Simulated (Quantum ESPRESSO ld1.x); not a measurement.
Species: Hg71+. Configuration: [He] 2s2 2p5. Calculated with ld1.x of Quantum ESPRESSO 7.5: Dirac Kohn-Sham, PBE, spin-unpolarised, spherical densities, point nucleus; open shells are shared between the two j in proportion to 2j + 1.

Unscreened Slater integrals over Kohn-Sham orbitals (eV). Large and small components are both included.

integral          value
F0(2p3/2,2p3/2)  387.72
F2(2p3/2,2p3/2)  184.92
F0(2p3/2,2p1/2)  413.56
G2(2p3/2,2p1/2)  178.60
F0(2p3/2,2s1/2)  372.00
G1(2p3/2,2s1/2)  210.04
F0(2p3/2,1s1/2)  526.98
G1(2p3/2,1s1/2)  90.272
F0(2p1/2,2p1/2)  447.40
F0(2p1/2,2s1/2)  394.94
G1(2p1/2,2s1/2)  201.47
F0(2p1/2,1s1/2)  622.41
G1(2p1/2,1s1/2)  105.51
F0(2s1/2,2s1/2)  363.74
F0(2s1/2,1s1/2)  527.82
G0(2s1/2,1s1/2)  65.236
F0(1s1/2,1s1/2)  1566.8

The calculation behind this took 0.78 s (wall time) on one thread (processor not recorded).
